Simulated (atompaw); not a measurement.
**Scattering properties, PAW (atompaw) potential for Au**

```json
{"Element": "gold (Au)", "Generator": "atompaw 4.2.0.5", "Type": "PAW", "Functional": "PBEsol", "Relativity": "scalar-relativistic", "Frozen core": "[Kr] 4d10 4f14", "Valence charge": "19", "Reference configuration": "5s2 5p6 5d10 6s1 6p0", "Partial waves": "5s (bound): rc 1.20 bohr; 6s (bound): rc 1.40 bohr; 5p (bound): rc 1.65 bohr; 6p (bound, empty): rc 2.65 bohr; 5d (bound): rc 2.65 bohr; 5d channel at -0.05 Ry: rc 2.65 bohr", "Local potential": "troulliermartins scheme with l = 3 at 1 Ry, radius 1.85 bohr", "Core correction": "smooth core density matched at 1.40 bohr", "Augmentation charge": "besselshape compensation charge, radius 2.15 bohr; PAW radius 2.65 bohr; waves and projectors: custom polynom vanderbiltortho"}
```

The phase is arctan(r·u′/u) with u = r·R(r), unwrapped; energies in Ry, scanned from -10 to 5 Ry. A pole is an energy at which the radial function vanishes at the test radius. The pseudo phase is shifted by a multiple of π to meet the all-electron one at the reference energy, and phase errors are pseudo minus all-electron; the curves can meet again beyond the range given. Levels narrower than the energy grid can be missing from the lists of poles.

Q: For each channel, where are the poles, and over which energies does the pseudopotential scatter like the atom?

A:

```csv
channel,radius (bohr),reference energy (Ry),"poles, all-electron","poles, pseudo",unbroken range about the reference energy with phases within 0.05 rad,phase error 1 Ry above the reference energy (rad)
s,2.65,-0.43,"-7.98, 1.35","-7.98, 1.35",below 4.6,-0.000
p,2.65,-0.05,"-4.37, 3.00","-4.37, 1.86",below 0.7,-0.063
d,2.65,-0.51,-0.20,-0.20,the whole range,+0.000
```

Phases in the p channel:

```
E (Ry)  all-electron  pseudo
-10.00         1.448   1.448
 -9.76         1.446   1.446
 -9.52         1.445   1.444
 -9.28         1.443   1.442
 -9.04         1.441   1.441
 -8.80         1.439   1.439
 -8.56         1.437   1.437
 -8.32         1.435   1.435
 -8.08         1.433   1.432
 -7.84         1.431   1.430
 -7.60         1.428   1.427
 -7.36         1.425   1.425
 -7.12         1.423   1.422
 -6.88         1.420   1.419
 -6.64         1.416   1.416
 -6.40         1.413   1.412
 -6.16         1.409   1.408
 -5.92         1.405   1.404
 -5.68         1.400   1.399
 -5.44         1.395   1.394
 -5.20         1.388   1.387
 -4.96         1.379   1.377
 -4.72         1.361   1.360
 -4.48         1.246   1.244
 -4.24        -1.714  -1.715
 -4.00        -1.748  -1.750
 -3.76        -1.762  -1.764
 -3.52        -1.774  -1.775
 -3.28        -1.784  -1.786
 -3.04        -1.795  -1.797
 -2.80        -1.807  -1.809
 -2.56        -1.820  -1.822
 -2.32        -1.835  -1.837
 -2.08        -1.852  -1.855
 -1.84        -1.872  -1.875
 -1.60        -1.897  -1.900
 -1.36        -1.927  -1.931
 -1.12        -1.966  -1.970
 -0.88        -2.018  -2.021
 -0.64        -2.090  -2.092
 -0.40        -2.195  -2.197
 -0.16        -2.361  -2.362
  0.08        -2.640  -2.641
  0.32        -3.090  -3.103
  0.56        -3.617  -3.655
  0.80        -4.006  -4.062
  1.04        -4.240  -4.307
  1.28        -4.382  -4.462
  1.52        -4.475  -4.574
  1.76        -4.541  -4.670
  2.00        -4.590  -4.775
  2.24        -4.628  -4.939
  2.48        -4.659  -5.399
  2.72        -4.686  -6.846
  2.96        -4.709  -7.418
  3.20        -4.730  -7.584
  3.44        -4.749  -7.665
  3.68        -4.768  -7.714
  3.92        -4.786  -7.748
  4.16        -4.804  -7.775
  4.40        -4.824  -7.796
  4.64        -4.845  -7.814
  4.88        -4.867  -7.829
```

The atompaw run behind this took 12 s of wall time on one thread (processor not recorded).
